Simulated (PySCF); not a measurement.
Intended: C$_{6}$H$_{14}$Se (SMILES CC[Se]C(C)(C)C), singlet, geometry from GFN2-xTB, CASSCF(6,4)/STO-3G run with PySCF.

PySCF was given this input:
```python
from pyscf import gto, scf, mcscf
import numpy

mol = gto.Mole()
mol.atom = '''
    Se    0.267700    0.571414    0.547300
    C    -1.408896    1.218515   -0.280606
    C    -1.942545    2.411185    0.489107
    H    -2.122288    0.393510   -0.264899
    H    -1.183788    1.489909   -1.313186
    H    -1.213678    3.220042    0.494814
    H    -2.156525    2.136242    1.520334
    H    -2.859677    2.772676    0.026621
    C     0.543725   -1.189186   -0.429345
    C    -0.535039   -2.171519   -0.001730
    C     0.512828   -0.947739   -1.929550
    C     1.918863   -1.671979    0.013869
    H    -0.361760   -3.138388   -0.473040
    H    -1.524053   -1.826243   -0.297163
    H    -0.522333   -2.306551    1.077953
    H    -0.474841   -0.629556   -2.257728
    H     1.238134   -0.186455   -2.210704
    H     0.762244   -1.869541   -2.454191
    H     2.687335   -0.957952   -0.278347
    H     1.952169   -1.788023    1.096559
    H     2.143655   -2.633423   -0.445701
'''
mol.basis = 'sto-3g'
mol.charge = 0
mol.spin = 0
mol.verbose = 4
mol.build()

mf = scf.RHF(mol)
mf.kernel()
mc = mcscf.CASSCF(mf, 4, 6)
mc.fix_spin_(ss=0.0)
mc.max_cycle_macro = 1
mc.kernel()
occ = numpy.linalg.eigvalsh(mc.fcisolver.make_rdm1(mc.ci, mc.ncas, mc.nelecas))[::-1]
ss = mc.fcisolver.spin_square(mc.ci, mc.ncas, mc.nelecas)[0]
print('natural occupations', occ.round(4), ' <S^2>', round(ss, 4))
```

The log (banner, timings and long lists left out):

```
******** <class 'pyscf.mcscf.mc1step.CASSCF'> ********
CAS (3e+3e, 4o), ncore = 39, nvir = 19
max_cycle_macro = 1
max_cycle_micro = 4
conv_tol = 1e-07
conv_tol_grad = None
orbital rotation max_stepsize = 0.02
orbital rotation threshold for CI restart = 0.01
augmented hessian ah_max_cycle = 30
augmented hessian ah_conv_tol = 1e-12
augmented hessian ah_linear dependence = 1e-14
augmented hessian ah_level shift = 1e-08
augmented hessian ah_start_tol = 2.5
augmented hessian ah_start_cycle = 3
augmented hessian ah_grad_trust_region = 3
kf_trust_region = 3
kf_interval = 4
ci_response_space = 4
ci_grad_trust_region = 3
with_dep4 0
natorb = False
canonicalization = True
sorting_mo_energy = False
ao2mo_level = 2
internal_rotation = False
******** <class 'pyscf.fci.addons.SpinPenaltyFCISolver'> ********
max. cycles = 50
conv_tol = 1e-08
davidson only = True
linear dependence = 1e-12
level shift = 0.001
max iter space = 12
nroots = 1
pspace_size = 400
spin = None
CASCI E = -2606.18247995743  S^2 = 0.0000000
Set conv_tol_grad to 0.000316228
macro iter   1 ( 21 JK    4 micro), CASSCF E = -2606.19121777056  dE = -8.73781314e-03  S^2 = 0.0000000
               |grad[o]|=0.0183  |grad[c]|=0.0595  |ddm|=0.034  |maxRot[o]|=0.241
1-step CASSCF not converged,   1 macro ( 21 JK   4 micro) steps
CASSCF canonicalization
Density matrix diagonal elements [1.98833417 1.97544843 1.99909097 0.03712642]
CASSCF energy = -2606.19121777056
CASCI E = -2606.19121777056  E(CI) = -7.20552083297616  S^2 = 0.0000000
natural occupations [1.9997 1.9991 1.9641 0.037 ]  <S^2> 0.0
```

Q: Why isn't this the intended calculation, and what should change?

A: max_cycle_macro is too small. The run doesn't converge: `1-step CASSCF not converged,   1 macro ( 21 JK   4 micro) steps`. Mend: leave the default.
```diff
 mc.fix_spin_(ss=0.0)
-mc.max_cycle_macro = 1
 mc.kernel()
```
The mended run converges to -2606.19326 Eh.
